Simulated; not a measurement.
C3H5ClSn (`C#C[CH](Cl)[SnH3]`). Total charge 0; spin multiplicity 1. Sn: def2 effective core potential. The geometry is a stationary point of PBE0-D4/def2-TZVP.

```xyz
10

C    -1.820    0.887   -1.377
C    -0.757    0.394   -1.110
C     0.488   -0.201   -0.727
Cl    1.896    0.801   -1.226
Sn    0.568   -0.462    1.440
H    -2.758    1.324   -1.626
H     0.622   -1.171   -1.205
H     0.443    1.088    2.125
H     2.058   -1.201    1.810
H    -0.739   -1.459    1.896
```

**Question.** What is the dipole moment at PBE/def2-TZVPP? (Estimate.)

**Answer.** Computed: 1.58 D, with components (-0.97, -0.97, 0.78) D in this frame, pointing from negative to positive charge.

**Question.** And with r2SCAN, B3LYP, ωB97M-V? (An estimate is asked.)

**Answer.** Computed: r2SCAN 1.71 D, B3LYP 1.68 D, ωB97M-V 1.73 D.

**Question.** Give the Mulliken charges with PBE, ωB97M-V, B3LYP in def2-TZVPP. (Estimate.)

**Answer.** The program gave:
```csv
atom,PBE,ωB97M-V,B3LYP
C1,0.04,0.01,0.09
C2,-0.27,-0.27,-0.36
C3,-0.26,-0.34,-0.28
Cl4,-0.14,-0.10,-0.15
Sn5,0.54,0.48,0.61
H6,0.21,0.24,0.26
H7,0.17,0.20,0.17
H8,-0.09,-0.06,-0.11
H9,-0.10,-0.07,-0.11
H10,-0.11,-0.08,-0.12
```

B3LYP here is the variant with VWN-RPA as its local correlation; programs differ in this.

Wall-clock times of runs on this molecule (10 atoms): PBE0-D4/def2-TZVPP single point, 2.9 s; wB97M-V/def2-TZVPP single point, 11 s; PBE0-D4/def2-TZVP relaxation, 35 s. They ran on 4 threads of Arm Neoverse V2. The hosts were shared, and the program was a development build.
